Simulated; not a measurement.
C₂₄H₈CrN₁₆⁻, that is Cr tetrapyrazinoporphyrazine with one electron more. The state is a quartet with charge -1. Geometry r2SCAN-D4/def2-SVP, that of the neutral quintet.

```xyz
49

C     2.7639   -0.5828    5.7931
C     2.8797   -1.9456    5.4277
N     2.4481   -2.4293    4.2624
C     1.8990   -1.5033    3.4758
C     1.7855   -0.1444    3.8392
N     2.2146    0.3414    5.0042
C     1.1347    0.5401    2.7243
N     0.8602    1.8305    2.7098
C     0.2727    2.4529    1.7059
N    -0.1565    1.9125    0.5097
C    -0.7188    2.8995   -0.2754
N    -1.2383    2.7755   -1.4818
C    -1.3046    1.6386   -2.1477
N    -0.8682    0.3929   -1.7419
C    -1.1249   -0.5382   -2.7288
N    -0.8577   -1.8301   -2.7110
C    -0.2763   -2.4537   -1.7042
N     0.1591   -1.9121   -0.5109
C     0.7160   -2.9003    0.2768
N     1.2424   -2.7747    1.4799
C     1.3158   -1.6364    2.1428
N     0.8759   -0.3915    1.7384
C     0.6348   -4.1642   -0.4518
N     1.0386   -5.3827   -0.0920
C     0.8017   -6.3134   -1.0172
C     0.1824   -6.0334   -2.2590
N    -0.2223   -4.8138   -2.6156
C     0.0155   -3.8853   -1.6888
C    -1.7667    0.1482   -3.8478
N    -2.1910   -0.3364   -5.0150
C    -2.7320    0.5898   -5.8075
C    -2.8442    1.9531   -5.4436
N    -2.4190    2.4352   -4.2751
C    -1.8786    1.5074   -3.4850
C    -0.6514    4.1606    0.4594
N    -1.0660    5.3769    0.1041
C    -0.8410    6.3052    1.0347
C    -0.2239    6.0247    2.2776
N     0.1922    4.8075    2.6294
C    -0.0327    3.8817    1.6967
H     3.1379   -0.2491    6.7687
H     3.3431   -2.6562    6.1230
H     1.1094   -7.3401   -0.7841
H     0.0168   -6.8453   -2.9777
H    -3.1015    0.2572   -6.7852
H    -3.2995    2.6653   -6.1426
H    -1.1579    7.3301    0.8062
H    -0.0703    6.8346    3.0012
Cr    0.0034    0.0006   -0.0016
```

Single mean-field runs in def2-SVP are fitted with def2-universal-jkfit. At HF/def2-SVP, PBE-D4/def2-SVP, r2SCAN-D4/def2-SVP, PBE0-D4/def2-SVP the charge -1 quartet is spin-contaminated (final ⟨S²⟩ up to 8.21, 3.75 for a pure state). At PBE-D4/def2-SVP the gap within one spin of the charge -1 quartet nearly closes, so an electron or hole may be smeared out by delocalisation error.

(1) Estimate the α-spin orbital energies around the gap (eV) with HF/def2-SVP, PBE-D4/def2-SVP, r2SCAN-D4/def2-SVP, PBE0-D4/def2-SVP.

Results:

(1) 
```
orbital  HF/def2-SVP  PBE-D4/def2-SVP  r2SCAN-D4/def2-SVP  PBE0-D4/def2-SVP
 HOMO−5        -7.60            -2.96               -3.34             -4.55
 HOMO−4        -7.54            -2.62               -3.05             -4.34
 HOMO−3        -6.97            -2.59               -2.92             -4.22
 HOMO−2        -6.91            -2.53               -2.85             -3.91
 HOMO−1        -6.22            -2.53               -2.73             -3.85
   HOMO        -3.77            -2.37               -2.72             -3.08
   LUMO         2.49            -0.82               -0.91             -0.40
 LUMO+1         4.56            -0.69               -0.68             -0.11
 LUMO+2         4.84            -0.14               -0.13              0.67
 LUMO+3         4.92            -0.04               -0.04              0.80
 LUMO+4         4.98             0.09                0.10              0.93
 LUMO+5         5.41             0.11                0.13              0.95
 β HOMO        -3.74            -1.31               -1.42             -1.79
 β LUMO         3.88            -1.28               -1.22             -0.62
```

Timing: 4 timed runs behind this (inputs of 49 atoms) needed 11 to 32 s of wall time each, on one NVIDIA H100 GPU, with 2 threads of AMD EPYC 7R13. Of these: PBE-D4/def2-SVP single point, 11 s; r2SCAN-D4/def2-SVP single point, 12 s; PBE0-D4/def2-SVP single point, 32 s. Launch command: `dft run in.yaml --threads 2 --pin off --events-out ev --progress --plain --max-ram 31744MiB --backend cuda --devices 0, --max-vram 18GiB`. Each time covers all that its run computed. The hosts and some GPUs were shared, and the program was a development build.
